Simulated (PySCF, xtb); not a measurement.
Se(Cl)(Et) (C2H5ClSe), SMILES CC[Se]Cl. Other conformers were not sampled.

Harmonic wavenumbers (cm⁻¹) from GFN2-xTB run with xtb at its own minimum, in rising order: 73, 151, 230, 276, 384, 529, 749, 979, 1001, 1070, 1211, 1221, 1400, 1425, 1483, 1489, 2963, 2977, 3024, 3035, 3038.

Problem. What does PBE-D3(BJ)/def2-SVP in PySCF give at its own minimum? (Estimate from the structure and the level; the computed values follow.)

Solution. 92, 155, 260, 295, 384, 539, 715, 940, 973, 1047, 1193, 1212, 1337, 1375, 1407, 1425, 2972, 2976, 3050, 3060, 3081. Paired by order, the mean absolute difference is 28 cm⁻¹ and the zero-point energies are 41.0 and 40.7 kcal/mol.
